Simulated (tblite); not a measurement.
A geometry optimisation, step by step.

C5H13BrSi.
Bonds: C1–Si2, Si2–C3, Si2–C4, C4–C5, C5–C6, C6–Br7. Hydrogens: H8, H9, H10 on C1; H11 on Si2; H12, H13, H14 on C3; H15, H16 on C4; H17, H18 on C5; H19, H20 on C6.

Computed with GFN2-xTB (tblite), gas phase: L-BFGS steps from a force-field or distance-geometry start until the largest atomic force falls under 0.01 eV/Å. 5 of its 43 geometries are shown.

Step 0: E = -629.4377 eV, largest atomic force 1.383 eV/Å
```
atom  x, y, z in Å  |  force x, y, z in eV/Å
C1     -1.894    1.274   -0.769   -0.745   0.865  -0.780
Si2    -1.390    0.069    0.534   -0.028  -0.036   1.272
C3     -1.746   -1.686    0.027   -0.611  -0.701  -0.119
C4      0.451    0.272    0.939    0.298  -0.071   0.635
C5      1.413   -0.001   -0.207   -0.278   0.003  -0.441
C6      2.854    0.189    0.219    0.126   0.062   0.350
Br7     4.049   -0.150   -1.285    0.100   0.001  -0.013
H8     -1.370    1.094   -1.704   -0.124   0.081  -0.054
H9     -1.681    2.300   -0.457   -0.094  -0.180  -0.158
H10    -2.981    1.203   -0.960    0.613   0.108  -0.017
H11    -2.151    0.356    1.781    0.146  -0.010  -0.124
H12    -1.455   -2.396    0.800   -0.033   0.024  -0.149
H13    -1.230   -1.938   -0.888    0.078  -0.184  -0.148
H14    -2.822   -1.818   -0.158    0.411  -0.035   0.069
H15     0.684   -0.406    1.777    0.040   0.189  -0.254
H16     0.600    1.285    1.333    0.132  -0.153  -0.154
H17     1.189    0.681   -1.046    0.105  -0.125   0.251
H18     1.271   -1.024   -0.596    0.070   0.267   0.232
H19     3.057    1.217    0.556   -0.089  -0.275  -0.137
H20     3.148   -0.509    1.018   -0.115   0.169  -0.262
```

Step 10: E = -629.5359 eV, largest atomic force 0.040 eV/Å
```
atom  x, y, z in Å  |  force x, y, z in eV/Å
C1     -1.908    1.300   -0.787    0.011  -0.006   0.005
Si2    -1.401    0.072    0.574    0.027  -0.007  -0.003
C3     -1.758   -1.712    0.021    0.005  -0.008  -0.008
C4      0.466    0.272    0.970    0.001   0.002   0.013
C5      1.401    0.003   -0.206   -0.017   0.013   0.022
C6      2.848    0.189    0.217   -0.031  -0.012  -0.020
Br7     4.067   -0.147   -1.278    0.005   0.002   0.006
H8     -1.387    1.111   -1.721    0.008  -0.014  -0.011
H9     -1.696    2.324   -0.494    0.002   0.015   0.002
H10    -2.972    1.232   -0.990   -0.010   0.002  -0.003
H11    -2.146    0.366    1.813    0.029  -0.001  -0.013
H12    -1.463   -2.431    0.779    0.009  -0.004   0.017
H13    -1.234   -1.969   -0.895    0.019   0.013  -0.022
H14    -2.818   -1.853   -0.165   -0.021   0.003   0.003
H15     0.731   -0.400    1.788   -0.001  -0.006   0.012
H16     0.645    1.284    1.336    0.003   0.003   0.001
H17     1.177    0.689   -1.026   -0.014  -0.025   0.005
H18     1.262   -1.019   -0.570   -0.007   0.039   0.005
H19     3.046    1.211    0.544   -0.013  -0.036  -0.002
H20     3.133   -0.511    1.002   -0.007   0.024  -0.008
```

Step 21: E = -629.5371 eV, largest atomic force 0.015 eV/Å
```
atom  x, y, z in Å  |  force x, y, z in eV/Å
C1     -1.902    1.298   -0.789   -0.003   0.001   0.000
Si2    -1.395    0.072    0.573   -0.012  -0.004  -0.008
C3     -1.753   -1.712    0.017    0.000  -0.002   0.003
C4      0.467    0.273    0.977   -0.008   0.003   0.006
C5      1.393    0.003   -0.204   -0.003   0.001   0.003
C6      2.840    0.188    0.213    0.004  -0.003  -0.004
Br7     4.066   -0.148   -1.277   -0.013   0.000  -0.001
H8     -1.384    1.107   -1.725    0.005  -0.004   0.010
H9     -1.690    2.323   -0.498    0.007  -0.003  -0.009
H10    -2.967    1.232   -0.990    0.002   0.001   0.001
H11    -2.131    0.368    1.815   -0.010   0.001   0.003
H12    -1.456   -2.430    0.775    0.007  -0.002  -0.003
H13    -1.230   -1.967   -0.901   -0.001   0.012   0.003
H14    -2.814   -1.852   -0.165    0.006   0.001  -0.003
H15     0.732   -0.399    1.796    0.006  -0.003   0.000
H16     0.647    1.286    1.343    0.006   0.005   0.002
H17     1.163    0.688   -1.023    0.000  -0.001  -0.002
H18     1.248   -1.016   -0.566    0.003   0.000  -0.003
H19     3.038    1.208    0.541    0.000  -0.004  -0.001
H20     3.124   -0.511    0.999    0.001   0.003   0.002
```

Step 32: E = -629.5378 eV, largest atomic force 0.018 eV/Å
```
atom  x, y, z in Å  |  force x, y, z in eV/Å
C1     -1.893    1.294   -0.789   -0.003   0.003  -0.004
Si2    -1.398    0.075    0.583   -0.018   0.001   0.004
C3     -1.743   -1.707    0.015   -0.001  -0.004   0.000
C4      0.463    0.275    0.987   -0.006   0.001   0.007
C5      1.383    0.004   -0.199   -0.002   0.000   0.002
C6      2.831    0.186    0.210    0.003   0.001  -0.003
Br7     4.042   -0.153   -1.290    0.010  -0.001  -0.002
H8     -1.374    1.085   -1.720    0.001   0.001  -0.001
H9     -1.671    2.321   -0.512    0.006  -0.001   0.001
H10    -2.958    1.236   -0.993   -0.001   0.000   0.002
H11    -2.142    0.369    1.821    0.002  -0.003  -0.010
H12    -1.435   -2.432    0.763    0.006   0.002   0.001
H13    -1.222   -1.943   -0.908   -0.003  -0.001  -0.001
H14    -2.803   -1.856   -0.165    0.001  -0.001   0.000
H15     0.732   -0.398    1.802   -0.003  -0.002   0.006
H16     0.648    1.287    1.352   -0.004   0.005   0.003
H17     1.149    0.688   -1.018   -0.001   0.005   0.004
H18     1.234   -1.015   -0.562    0.000  -0.004   0.004
H19     3.031    1.206    0.537    0.007   0.001  -0.006
H20     3.118   -0.511    0.997    0.006  -0.003  -0.008
```

Step 42: E = -629.5380 eV, largest atomic force 0.008 eV/Å
```
atom  x, y, z in Å  |  force x, y, z in eV/Å
C1     -1.890    1.294   -0.790    0.001   0.005  -0.004
Si2    -1.401    0.075    0.585   -0.002   0.003  -0.002
C3     -1.740   -1.707    0.014    0.002  -0.002   0.000
C4      0.461    0.277    0.992   -0.004   0.000   0.002
C5      1.379    0.005   -0.195   -0.004  -0.002   0.002
C6      2.831    0.185    0.207   -0.005   0.004   0.004
Br7     4.038   -0.155   -1.296   -0.003  -0.003  -0.007
H8     -1.372    1.079   -1.720   -0.001  -0.003  -0.006
H9     -1.661    2.319   -0.516    0.002   0.005   0.005
H10    -2.955    1.242   -0.993   -0.001   0.000   0.002
H11    -2.150    0.369    1.820    0.003  -0.002  -0.006
H12    -1.425   -2.432    0.759    0.001  -0.003   0.001
H13    -1.221   -1.937   -0.912   -0.001  -0.004  -0.003
H14    -2.800   -1.862   -0.163   -0.001  -0.001   0.004
H15     0.728   -0.397    1.808    0.003   0.000   0.000
H16     0.644    1.288    1.358    0.002   0.000  -0.001
H17     1.143    0.690   -1.013    0.006   0.001   0.002
H18     1.229   -1.014   -0.557    0.000  -0.003  -0.001
H19     3.034    1.206    0.532    0.002   0.004   0.005
H20     3.121   -0.513    0.992   -0.001   0.001   0.000
```

Task: Summarise the path.

Result: The energy falls by 2.31 kcal/mol from step 0 to step 42; nine tenths of that is first reached at step 5. It falls at every step. The largest force goes from 1.383 to 0.008 eV/Å. Among the bonds C1–Si2 changes most, from 1.845 to 1.902 Å; the atoms move by 0.045 Å rms after alignment.

Task: Follow the three bonds and two angles with the largest change from start to end.

Result: 
```
step  E above end (kcal/mol)  largest force (eV/Å)  C1–Si2 (Å)  Si2–C3 (Å)  Si2–C4 (Å)  C3–Si2–H11 (°)  Si2–C4–C5 (°)
   0                    2.31                 1.383       1.845       1.861       1.896           108.2          115.7
   2                    0.80                 0.205       1.885       1.884       1.902           108.8          115.5
   4                    0.32                 0.324       1.901       1.900       1.912           109.6          115.5
   5                    0.19                 0.216       1.902       1.902       1.915           109.8          115.3
   7                    0.10                 0.109       1.899       1.899       1.916           109.8          115.0
   9                    0.06                 0.073       1.900       1.900       1.918           109.7          114.8
  11                    0.04                 0.045       1.903       1.902       1.918           109.6          114.7
  13                    0.04                 0.026       1.903       1.903       1.918           109.6          114.5
  15                    0.03                 0.026       1.902       1.902       1.918           109.7          114.4
  16                    0.03                 0.035       1.902       1.901       1.918           109.7          114.3
  18                    0.03                 0.023       1.902       1.901       1.917           109.8          114.2
  20                    0.02                 0.018       1.902       1.902       1.916           109.9          114.1
  22                    0.02                 0.017       1.902       1.902       1.915           109.9          114.1
  24                    0.02                 0.022       1.901       1.901       1.916           110.0          114.0
  26                    0.02                 0.028       1.901       1.901       1.916           110.1          114.0
  27                    0.01                 0.032       1.902       1.901       1.917           110.2          113.9
  29                    0.01                 0.025       1.902       1.902       1.916           110.3          113.8
  31                    0.01                 0.022       1.902       1.902       1.915           110.3          113.8
  33                    0.00                 0.013       1.901       1.901       1.916           110.3          113.8
  35                    0.00                 0.018       1.901       1.901       1.916           110.3          113.8
  37                    0.00                 0.016       1.902       1.902       1.916           110.4          113.7
  38                    0.00                 0.011       1.902       1.902       1.916           110.3          113.7
  40                    0.00                 0.010       1.902       1.902       1.916           110.3          113.7
  42                    0.00                 0.008       1.902       1.901       1.916           110.3          113.6
```

The cost below is that of the whole relaxation. Hardware: one thread, Arm Neoverse V2 (aarch64), no GPU, on a shared host. Cost: 0.29 s of wall time.
